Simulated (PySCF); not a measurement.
**Finite-field polarisability of Mg (magnesium, neutral)**

[Ne] 3s2, closed-shell 1S. Calculation: PySCF 2.14, in aug-cc-pVQZ; no relativity, point nucleus. Frozen: [Ne]. Energy changes in a uniform field (μhartree):

```csv
axis,F (au),HF,MP2,CCSD,CCSD(T)
x,0.0016,-104.208,-98.763,-95.849,-95.849
x,0.0032,-417.303,-395.468,-383.773,-383.773
```

Task: Derive α along x at CCSD(T) from the two fields.

Result: With ΔE = −αF²/2 − γF⁴/24, α = −(16 ΔE(F) − ΔE(2F))/(6F²) = 74.86 bohr³.

Task: And the mean polarisability at each level?

Result: HF 81.38, MP2 77.13, CCSD 74.86, CCSD(T) 74.86 bohr³. Reference: 71.2 ± 0.4 bohr³ (recommended; Schwerdtfeger and Nagle, table of static dipole polarizabilities (2023 update)).

CCSD(T) lies more than 5 % above the reference; correlation of the frozen inner shells, absent here, would lower it.
